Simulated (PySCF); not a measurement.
Compound: C₅H₁₂FN.
SMILES with atom numbers: `[CH3:1][CH2:2][NH:3][C@@H:4]([CH3:5])[CH2:6][F:7]` (hydrogens: H8, H9, H10 on C1; H11, H12 on C2; H13 on N3; H14 on C4; H15, H16, H17 on C5; H18, H19 on C6)

Computed geometry: GFN2-xTB, gas phase.

Problem. List the bond lengths, angles and torsions at this level.

Solution. 
| bond | length (Å) |
| --- | --- |
| C1–C2 | 1.522 |
| C2–N3 | 1.452 |
| N3–C4 | 1.451 |
| C4–C5 | 1.533 |
| C4–C6 | 1.532 |
| C6–F7 | 1.373 |
| C1–H8, C1–H9, C1–H10 | 1.087 |
| C2–H11 | 1.094 |
| C2–H12 | 1.103 |
| N3–H13 | 1.016 |
| C4–H14 | 1.096 |
| C5–H15, C5–H16, C5–H17 | 1.088 |
| C6–H18 | 1.095 |
| C6–H19 | 1.093 |

Bonds in one row agree within 0.01 Å and their mean is given. A selection of angles:
| angle | degrees |
| --- | --- |
| C2–C1–H8 | 110.5 |
| C2–C1–H9 | 110.3 |
| H8–C1–H9 | 108.6 |
| C1–C2–N3 | 109.8 |
| C1–C2–H11 | 109.7 |
| C1–C2–H12 | 109.2 |
| N3–C2–H11 | 107.2 |
| N3–C2–H12 | 113.1 |
| H11–C2–H12 | 107.8 |
| C2–N3–C4 | 115.6 |
| C2–N3–H13 | 109.6 |
| C4–N3–H13 | 109.8 |
| N3–C4–C5 | 114.8 |
| N3–C4–C6 | 107.3 |
| N3–C4–H14 | 107.4 |
| C5–C4–C6 | 110.3 |
| C5–C4–H14 | 109.2 |
| C6–C4–H14 | 107.6 |
| C4–C5–H15 | 110.2 |
| C4–C5–H16 | 110.7 |
| H15–C5–H16 | 108.8 |
| H16–C5–H17 | 108.5 |
| C4–C6–F7 | 110.6 |
| C4–C6–H18 | 111.5 |
| C4–C6–H19 | 110.4 |
| F7–C6–H18 | 106.8 |
| F7–C6–H19 | 107.3 |
| H18–C6–H19 | 110.1 |

Dihedral angles: C1–C2–N3–C4 178° (antiperiplanar); C2–N3–C4–C5 75° (synclinal); N3–C4–C6–F7 169° (antiperiplanar).

N3 (secondary amine nitrogen) is pyramidal (angles 115.6°, 109.8° and 109.6°, sum 335.1°, 0.37 Å off the plane of its three neighbours). Of the pairs four or more bonds apart, F7···H17 is among the closest relative to their van der Waals radii: 2.59 Å, 97 % of the sum of Bondi's values.

Point group: C1 (no symmetry element, even within 0.4 Å). Whether it is a minimum is left open (no frequencies). One conformer, not necessarily the lowest.

The PBE0/pcSseg-1 NMR shielding run behind this (19 atoms in its input) took 22 s on one thread (processor not recorded).
